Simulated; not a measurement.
Reaction (substitution at a C–Al bond): `B[SiH2][CH2][AlH][CH3]` + H–F → `B[SiH2]CF` + `[CH3][AlH2]`

Program: an electronic-structure code. Geometries: PBE0-D4/def2-TZVP. ΔE: electronic, gas phase. CCSD(T)/CBS is the MP2 limit (def2-TZVPP, def2-QZVPP) plus CCSD(T) − MP2 in def2-TZVPP, frozen cores. This one scheme is used for every species. Functionals use def2-TZVPP. B3LYP here is the variant with VWN-RPA as its local correlation; programs differ in this. Each species was taken in one conformer, which may not be the lowest.

| level | ΔE (kJ/mol) | difference from CCSD(T)/CBS |
| --- | --- | --- |
| PBE-D4 | 125.9 | -10.0 |
| r2SCAN-D4 | 127.1 | -8.8 |
| PBE0-D4 | 130.1 | -5.8 |
| B3LYP-D4 | 116.2 | -19.7 |
| ωB97X-V | 114.8 | -21.1 |
| ωB97M-V | 124.4 | -11.5 |
| PBE | 114.9 | -21.0 |
| r2SCAN | 124.0 | -11.9 |
| PBE0 | 120.2 | -15.7 |
| SCS-MP2/def2-TZVPP | 127.5 | -8.4 |
| CCSD(T)/def2-TZVPP | 130.9 | -5.0 |
| HF/def2-QZVPP | 83.7 | -52.2 |
| MP2/def2-QZVPP | 149.0 | 13.1 |
| SCS-MP2/def2-QZVPP | 130.5 | -5.4 |
| HF/CBS(def2) | 83.8 | -52.1 |
| CCSD/CBS(def2) | 129.9 | -6.0 |
| CCSD(T)/CBS | 135.9 | 0 |

Largest T1 diagnostic among the species: 0.012.

From PBE to PBE0 (25 % exact exchange), in def2-TZVPP and without D4, ΔE moves by +5.3 kJ/mol. In def2-TZVPP, CCSD(T) changes the Hartree–Fock value by +47.4 kJ/mol (the triples alone add +6.1 kJ/mol) and MP2 changes it by +62.5 kJ/mol. The D4 term adds +17.5 kJ/mol with B3LYP and +9.8 kJ/mol with PBE0; it sums over pairs of atoms, weighted by their polarisabilities, and B3LYP, whose exchange is more repulsive, gets the larger term.

CCSD(T)/CBS has its own doubt, a few kJ/mol and more with outer-core shells, so smaller differences from it don't rank the levels.

Wall-clock times of runs on species here (2 to 15 atoms): PBE-D4/def2-TZVPP single point (4 runs), 0.2 to 4.1 s each on 2 to 4 threads; B97M-V/def2-TZVPP single point (3 runs), 0.45 to 12 s each on 2 threads; PBE0-D4/def2-TZVP relaxation (4 runs), 0.76 to 88 s each on 2 to 4 threads; CCSD(T)/def2-QZVPP single point (2 runs), 0.75 s to 6.2 min each on 2 threads. They ran on Arm Neoverse V1 or Arm Neoverse V2 (where recorded). Some hosts were shared with other jobs. The program was a development build.
